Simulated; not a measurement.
Results of a calculation; reference values are marked as such.
Problem. All-electron atom: Mt in [Rn] 5f14 6d7 7s2 (a chosen configuration; the ground configuration is not known). Code: a radial shooting solver on a logarithmic mesh with Libxc functionals. Model: Dirac Kohn-Sham, revPBE, spin-unpolarised, spherical densities, finite nucleus; open shells fill j = l - 1/2 first; Fermi nuclear charge, rms radius 6.02 fm (estimated from 0.836 A^(1/3) + 0.57 fm).

Spin-orbit splittings of the eigenvalues, e(l+1/2) - e(l-1/2), with zeta = 2 splitting/(2l+1) and mean radii in bohr:

| shell | occ. | splitting (eV) | zeta (eV) | <r> j=l-1/2 | <r> j=l+1/2 |
|---|---|---|---|---|---|
| 2p | 6 | 9296 | 6197 | 0.03319 | 0.04605 |
| 3p | 6 | 2233 | 1489 | 0.1038 | 0.1267 |
| 3d | 10 | 394.8 | 157.9 | 0.1082 | 0.1145 |
| 4p | 6 | 628.9 | 419.2 | 0.2364 | 0.2786 |
| 4d | 10 | ? | ? | 0.2703 | 0.2818 |
| 4f | 14 | 30.39 | 8.683 | 0.2615 | 0.2669 |
| 5p | 6 | 175.5 | 117.0 | 0.4885 | 0.5731 |
| 5d | 10 | 25.23 | 10.09 | 0.6109 | 0.6372 |
| 5f | 14 | 4.910 | 1.403 | 0.7681 | 0.7877 |
| 6p | 6 | 33.34 | 22.23 | 1.082 | 1.331 |
| 6d | 7 | 2.173 | 0.8691 | 1.899 | 2.089 |

Estimate the 4d splitting.

Solution. 104.5 eV (zeta = 41.82 eV).

Cost: the calculation behind this took 0.24 s (wall time) on one thread (processor not recorded).
